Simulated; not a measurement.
Input:

Input:
```yaml
crystal:
  periodic: [false, false, false]
  atoms:
    - {symbol: C, position_ang: [-1.97147361, 0.00614513, -0.66257266]}
    - {symbol: C, position_ang: [-0.75363017, -0.06505624, -1.11008578]}
    - {symbol: C, position_ang: [0.64181413, -0.07852444, -0.75701341]}
    - {symbol: Cl, position_ang: [0.89330899, 0.05834195, 1.07721629]}
    - {symbol: H, position_ang: [-2.83343467, -0.02014323, -1.32057027]}
    - {symbol: H, position_ang: [-2.16926953, 0.09606979, 0.40616999]}
    - {symbol: H, position_ang: [1.18428197, 0.76444278, -1.17982533]}
    - {symbol: H, position_ang: [1.13190735, -1.00756920, -1.04042031]}
basis:
  gaussian:
    orbitals: def2-TZVPD
hamiltonian:
  xc: {name: wB97M-V}
magnetization: {spin_polarized: true, initial_magnetization: 1}
output: {forces: true}
```

Q: Which total energy does the run end on?

A: -576.79713 Eh (wB97M-V/def2-TZVPD). The basis has 193 functions.

It need not be the lowest isomer of its formula.
